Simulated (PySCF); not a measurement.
Geometry (Å), X unknown:
```tsv
atom	x	y	z
X1	-0.05	-0.04	0.00
P2	2.26	0.32	-0.02
H3	3.01	-0.34	0.98
H4	2.92	1.58	0.06
H5	2.96	-0.17	-1.15
P6	-0.89	2.13	0.06
H7	-0.62	2.96	1.19
H8	-2.30	2.33	0.03
H9	-0.55	3.08	-0.94
C10	-0.35	-2.07	-0.03
F11	-0.01	-2.79	1.05
F12	-0.03	-2.76	-1.14
C13	-1.62	-1.37	-0.01
F14	-2.38	-1.48	1.08
F15	-2.39	-1.44	-1.11
```

Total charge 0, multiplicity 1, PBE0-D3(BJ)/def2-SVP geometry.

GIAO shieldings of the other atoms, PBE0, x2c-TZVPall-2c with free s on X and pcSseg-1 elsewhere, two-component X2C with screened spin–orbit coupling, gas phase (PySCF).

```json
{"atoms": "P2/P6", "spin-free (ppm)": "505.5", "with spin–orbit (ppm)": "528.3"}
{"atoms": "F11/F12/F14/F15", "spin-free (ppm)": "304.4", "with spin–orbit (ppm)": "307.5"}
{"atoms": "C10/C13", "spin-free (ppm)": "58.8", "with spin–orbit (ppm)": "71.7"}
{"atoms": "H3/H4/H5/H7/H8/H9", "spin-free (ppm)": "27.26", "with spin–orbit (ppm)": "27.09"}
```

The difference holds spin–orbit coupling and the nuclei's own spin-dependent field terms, which count from fluorine on.

Question: What is X, and roughly what is its own shielding with spin–orbit coupling?

Answer: X is platinum (Pt); σ = 8259 ppm at X1. The compound is Pt(PH3)2(C2F4), C$_{2}$H$_{6}$F$_{4}$P$_{2}$Pt.

Cost: of two timed runs behind this (inputs of 15 atoms), the shorter took 4.3 min of wall time and the longer 17 min, on one thread of Arm Neoverse V1. The hosts were shared with other jobs.
